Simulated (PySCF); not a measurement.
## Two-photon absorption: 2,4-dimethyl-1-pentene, C₇H₁₄

Geometry:
```tsv
atom	x (Å)	y (Å)	z (Å)
C1	1.398	2.032	-0.140
C2	1.170	0.727	0.052
C3	2.073	-0.326	-0.520
C4	-0.002	0.241	0.861
C5	-1.007	-0.632	0.095
C6	-2.105	-1.121	1.030
C7	-1.587	0.105	-1.106
H8	0.735	2.794	0.279
H9	2.257	2.382	-0.720
H10	1.537	-0.962	-1.245
H11	2.938	0.115	-1.034
H12	2.444	-0.998	0.272
H13	-0.537	1.108	1.286
H14	0.379	-0.344	1.719
H15	-0.468	-1.522	-0.279
H16	-1.690	-1.683	1.882
H17	-2.815	-1.780	0.506
H18	-2.679	-0.272	1.439
H19	-2.284	-0.536	-1.668
H20	-2.144	1.000	-0.780
H21	-0.800	0.443	-1.796
```

Method used: TDDFT CAM-B3LYP/aug-cc-pVDZ excited states, vertical, gas phase (PySCF 2.14.0). Geometry: PBE0-D3(BJ)/def2-SVP.

Question: How strongly do the lowest singlets absorb one photon, and two photons of half the energy?

Answer: δ for parallel linear polarisation; σ at the peak of a Lorentzian of half width 0.1 eV, single beam; Ω is circular over linear.
```csv
state,E (eV),f,photon λ (nm),δ (au),σ (GM),Ω,main
S1,6.24,0.019,398,117,1.66,1.47,"HOMO→LUMO 0.68, HOMO→LUMO+3 0.12"
S2,6.58,0.216,377,30.7,0.49,0.33,"HOMO→LUMO+2 0.50, HOMO→LUMO+1 0.18"
S3,6.81,0.015,364,6.36,0.11,0.95,HOMO→LUMO+3 0.71
S4,6.97,0.016,356,57.4,1.02,0.34,"HOMO→LUMO+1 0.41, HOMO→LUMO+4 0.23"
S5,7.45,0.054,333,103,2.10,0.39,"HOMO→LUMO+9 0.25, HOMO→LUMO+2 0.20"
S6,7.47,0.012,332,108,2.21,0.76,"HOMO→LUMO+7 0.37, HOMO→LUMO+4 0.28"
```

Among these, the strongest one-photon state is S2, the strongest two-photon state S6, with a dipole change of 5.4 D (relaxed, norm of the difference vector).

Run time: the PySCF run behind this (21 atoms in its input) needed 44 s (wall time) on one thread of AMD EPYC 9R45. The host was shared with other jobs.
